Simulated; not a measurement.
The gradient vanishes at this geometry of NbH4.

```xyz
5

Nb     0.0000     0.0000     0.0000
H      1.8514     0.0000     0.0000
H      0.0000     1.8514     0.0000
H     -1.8514     0.0000     0.0000
H      0.0000    -1.8514     0.0000
```
Charge 0, spin multiplicity 2.

Minimum or saddle, according to CCSD(T)/def2-TZVP with def2 ECPs, unrestricted, no frozen orbitals as run?

Saddle of order 4, 1892i, 1460i, 1403i, 1403i cm⁻¹. Vibrational wavenumbers (cm⁻¹): 1892i, 1460i, 1403i, 1403i, 638, 1640, 1640, 1811, 1838. The lowest imaginary mode moves mainly H2, H3, H4, H5. Stepping along it and relaxing lowers the energy by 70.2 kcal/mol: the bonds are kept, in a shape that is tetrahedral (that point against this one: H–Nb 1.76 against 1.85 Å; sorted bond angles differing by up to 68°, perhaps another electronic state), and the point group is then D2d (minimum). At the final point <S²> of the reference = 0.77. Frozen orbitals beyond the core potentials: 0. Spin–orbit coupling is left out, which matters for heavy atoms. The multiplicity was held at 2; other spin states were not compared, and one may lie lower.
